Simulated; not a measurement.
Q: The curium ion Cm36+, 60 electrons, occupied as [Kr] 4d10 4f14. All-electron calculation, Dirac Kohn-Sham, BLYP, spin-unpolarised, spherical densities, finite nucleus; Fermi nuclear charge, rms radius 5.8153 fm. Program: a radial shooting solver on a logarithmic mesh with Libxc functionals. Some entries of the table are withheld. Estimate them.

| orbital | occ. | eigenvalue (eV) | <r^2> (bohr^2) | <r> (bohr) |
|---|---|---|---|---|
| 1s1/2 | 2 | (1) | 0.0002319 | (2) |
| 2s1/2 | 2 | -25551.33 | 0.003387 | 0.05288 |
| 2p1/2 | 2 | -24752.28 | (3) | 0.04251 |
| 2p3/2 | 4 | -20006.28 | (4) | 0.05329 |
| 3s1/2 | 2 | -7381.387 | 0.02187 | 0.1377 |
| 3p1/2 | 2 | -7010.551 | (5) | 0.1289 |
| 3p3/2 | 4 | -5900.035 | (6) | 0.1481 |
| 3d3/2 | 4 | -5311.257 | 0.01901 | 0.1273 |
| 3d5/2 | 6 | -5090.750 | 0.02060 | 0.1329 |
| 4s1/2 | 2 | -2729.397 | 0.09861 | 0.2954 |
| 4p1/2 | 2 | -2558.055 | 0.09733 | (7) |
| 4p3/2 | 4 | -2253.643 | 0.1217 | (8) |
| 4d3/2 | 4 | -1980.546 | 0.1180 | 0.3205 |
| 4d5/2 | 6 | -1924.109 | 0.1251 | 0.3304 |
| 4f5/2 | 6 | -1566.264 | 0.1110 | 0.3103 |
| 4f7/2 | 8 | -1550.415 | 0.1141 | 0.3149 |

A: 
(1) 1s1/2 eigenvalue (eV): -129572.7
(2) 1s1/2 <r> (bohr): 0.01281
(3) 2p1/2 <r^2> (bohr^2): 0.002306
(4) 2p3/2 <r^2> (bohr^2): 0.003464
(5) 3p1/2 <r^2> (bohr^2): 0.01952
(6) 3p3/2 <r^2> (bohr^2): 0.02553
(7) 4p1/2 <r> (bohr): 0.2923
(8) 4p3/2 <r> (bohr): 0.3276

Cost: the run behind this took 0.16 s (wall time) on one thread (processor not recorded).
